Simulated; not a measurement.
The numbers below are computed, except where a source is named.
Question: Numerical settings for neutral flerovium, [Rn] 5f14 6d10 7s2 7p2. Code: a radial shooting solver on a logarithmic mesh with Libxc functionals. Model: scalar-relativistic Kohn-Sham, PBE, spin-unpolarised, spherical densities, point nucleus. The defaults (mesh step 0.008 in ln r, mesh end at 40 bohr or more with all orbitals vanishing there, Anderson mixing 0.5 over 9 steps, residual threshold near 1e-9 with the energy settled to 1e-9 hartree or 1e-11 of itself, here a cap of 88 iterations) give E = -49435.876 hartree and 7p at -3.207 eV in 15 iterations. Run on one thread of a shared host, so times are rough (Arm Neoverse V2): 0.22 s of CPU time, 0.22 s wall, 15 iterations on 2728 mesh points. One setting is changed at a time: mesh step in ln r 0.005; mesh step in ln r 0.08; mesh step in ln r 0.12; mesh end (bohr) 12; mesh end (bohr) 1; residual threshold 1e-13; residual threshold 0.01; mixing 0.05; linear mixing, mixing 0.2; linear mixing, mixing 0.05; mixing history 3; iteration cap 8. Which runs fail to converge, and which converge to a wrong energy?

Answer: Not converged within the cap: mesh step in ln r 0.08; mesh step in ln r 0.12; linear mixing, mixing 0.2; linear mixing, mixing 0.05; iteration cap 8. Settled on a wrong energy, with an occupied level pushed above zero by the early mesh end: mesh end (bohr) 1 (+599 hartree). Apart from these: no run marked as converged misses the energy by more than 1 mhartree.
